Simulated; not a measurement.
Reactions of C2H4BCl (`ClB1CC1`).

Gas-phase electronic energies from the program, PBE0-D4/def2-TZVP geometries. CCSD(T)/CBS is the MP2 limit (def2-TZVPP, def2-QZVPP) plus CCSD(T) − MP2 in def2-TZVPP, frozen cores. This one scheme is used for every species, atoms too. DFT in def2-TZVPP. B3LYP here is the variant with VWN-RPA as its local correlation; programs differ in this. Open shells (•) are unrestricted, without spin–orbit coupling. Spin–orbit coupling would lower the free atoms: a little for B, C, Cl. Bonds to Br are less sure, by a few kJ/mol each and by 10 to 20 or more in all where they break to atoms, as the def2 sets lack core-valence functions. Scalar relativity is left out up to krypton. One conformer a species, not always the lowest.

| reaction | ωB97X-V (kJ/mol) | PBE-D4 (kJ/mol) | ωB97M-V (kJ/mol) | B3LYP-D4 (kJ/mol) | CCSD(T)/CBS(def2) (kJ/mol) |
| --- | --- | --- | --- | --- | --- |
| `ClB1CC1` → `C=CBCl` | -52 | -49 | -56 | -70 | -68 |
| `ClB1CC1` + BH₃ → `BB1CC1` + HCl | 54 | 35 | 55 | 48 | 53 |
| `ClB1CC1` + H₂O → `OB1CC1` + HCl | -40 | -36 | -41 | -41 | -35 |
| `ClB1CC1` + `[OH][AlH2]` → `[AlH2][O]B1CC1` + HCl | -41 | -36 | -42 | -46 | -42 |
| `ClB1CC1` → `BC(=C)Cl` | 101 | 103 | 99 | 83 | 87 |
| `ClB1CC1` + H–F → `FB1CC1` + HCl | -39 | -32 | -39 | -40 | -32 |
| `ClB1CC1` + HBr → `BrB1CC1` + HCl | 8 | 8 | 9 | 9 | 3 |
| `ClB1CC1` + `[AlH3]` → `[AlH2][B]1CC1` + HCl | 83 | 77 | 86 | 84 | 79 |
| `ClB1CC1` → B• + 2 C• + Cl• + 4 H• | 3114 | 3198 | 3125 | 3104 | 3087 |

Largest T1 diagnostic: 0.014, for B•.

Wall-clock times of runs on species here (2 to 11 atoms): PBE-D4/def2-TZVPP single point (16 runs), 0.2 to 3.4 s each on 2 to 4 threads; PBE0-D4/def2-TZVP vibrational analysis (15 runs), 0.8 s to 2.5 min each on 2 threads. They ran on various AMD EPYC and Arm Neoverse processors (where recorded). Some hosts were shared with other jobs. The program was a development build.
